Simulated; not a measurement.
Reactions of C2H6N2Si (`C=C1N[SiH]1N`).

Isolated molecules relaxed with PBE0-D4/def2-TZVP; ΔE leaves out vibrations. CCSD(T)/CBS adds triple-zeta CCSD(T) − MP2 to the extrapolated MP2 energy (def2 sets, frozen cores). This one scheme is used for every species, atoms too. For atomizations the MP2-based limit and the directly extrapolated one differ by several kJ/mol either way, and by 10 to 25 for some Ge, Se and Sn compounds, so smaller differences from it don't rank the levels. DFT in def2-TZVPP. B3LYP here is the variant with VWN-RPA as its local correlation; programs differ in this. No spin–orbit coupling; open shells (•) take unrestricted orbitals. Spin–orbit coupling would lower the free atoms: a little for C, Si. def2 core potentials past Kr. Bonds to I are less sure, by a few kJ/mol each and by 10 to 20 or more in all where they break to atoms, as the def2 sets lack core-valence functions. Each species was taken in one conformer, which may not be the lowest.

```csv
reaction,B3LYP-D4 (kJ/mol),B2PLYP (kJ/mol)
`C=C1N[SiH]1N` → 2 C• + 6 H• + 2 N• + Si•,4191,4133
`C=C1N[SiH]1N` → `NC1N=C1[SiH3]`,175,172
`C=C1N[SiH]1N` → `C=N/C=N/[SiH3]`,48,50
`C=C1N[SiH]1N` → `C[SiH]1N=C1N`,18,15
`C=C1N[SiH]1N` + `C=C=C(C)I` → `C=C1N[SiH]1I` + `C=C=C(C)N`,-1,1
`C=C1N[SiH]1N` + HCl → `C=C1N[SiH]1Cl` + NH₃,-29,-29
`C=C1N[SiH]1N` → `C1=NC[SiH2]N1`,-60,-60
`C=C1N[SiH]1N` + HI → `C=C1N[SiH]1I` + NH₃,-15,-14
`C=C1N[SiH]1N` + `O[SiH]1OCS1` → `C=C1N[SiH2]1` + `N[Si]1(O)OCS1`,4,5
`C=C1N[SiH]1N` + H₂ → `C=C1N[SiH2]1` + NH₃,55,53
```

Problem. Give the CCSD(T)/CBS values in the same order. (Estimate.)

Solution. Computed: 4163, 172, 61, 20, 1, -29, -60, -21, 3, 55 kJ/mol.

Largest T1 diagnostic: 0.015, for `C=N/C=N/[SiH3]`.

Wall-clock times of runs on species here (2 to 12 atoms): PBE0-D4/def2-TZVPP single point (16 runs), 0.05 to 4.5 s each; B3LYP-D4/def2-TZVPP single point (16 runs), 0.1 to 4.8 s each; PBE0-D4/def2-TZVP relaxation (16 runs), 0.15 to 43 s each; CCSD(T)/def2-TZVPP single point (16 runs), 0.1 s to 4 min each; PBE0-D4/def2-TZVP vibrational analysis (11 runs), 0.15 s to 2.8 min each. They ran on 2 to 4 threads of various AMD EPYC, Arm Neoverse and Intel Xeon processors (where recorded). Some hosts were shared with other jobs. The program was a development build.
